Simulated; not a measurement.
The structure below was handed to an optimiser as a first guess. TiHCl3, start shape: square planar, trans Cl/Cl, Cl/H.

```xyz
5

Ti     0.0000    -0.1370     0.0000
Cl     2.5274    -0.1370     0.0000
Cl     0.0000     2.3904     0.0000
Cl    -2.5274    -0.1370     0.0000
H      0.0000    -1.9795     0.0000
```
Charge 0, spin multiplicity 1.

Q: Where does a relaxation with PBE0/def2-TZVP, restricted take it?

A: After 6 energy evaluations the energy has fallen by 43.7 kcal/mol and the intended bonds are there, in a shape that is four-coordinate with largest angles of 180° and 160°, trans Cl/Cl, Cl/H. The end point (C2v): saddle of order 2, 821i, 55i cm⁻¹. The lowest imaginary mode moves mainly H5. The symmetry of the start probably held the run here.
Pushed off the saddle, the structure relaxes by a further 51.3 kcal/mol and now the bonds are those of the previous point, in a shape that is four-coordinate with largest angles of 116° and 116° (now against before: Cl–Ti 2.16 against 2.21/2.26 Å; the trans Cl–Ti–H angle closing by 78°). The end point (C3v): minimum.

Final distances Ti1–Cl2 2.163 Å, Ti1–Cl3 2.163 Å, Ti1–Cl4 2.163 Å, Ti1–H5 1.660 Å; angles at Ti1 102, 102, 102, 116, 116, 116°.

Bonds are judged by distance (1.2 times the sum of covalent radii, 1.32 for bridging hydrogen, 1.5 where pieces are held stiffly; atoms across a flat four-ring of two O, N, S or halogen bridges, and doubly bridged s-block atoms, are not joined).

The first relaxation and Hessian took around 60 core-seconds (rough).
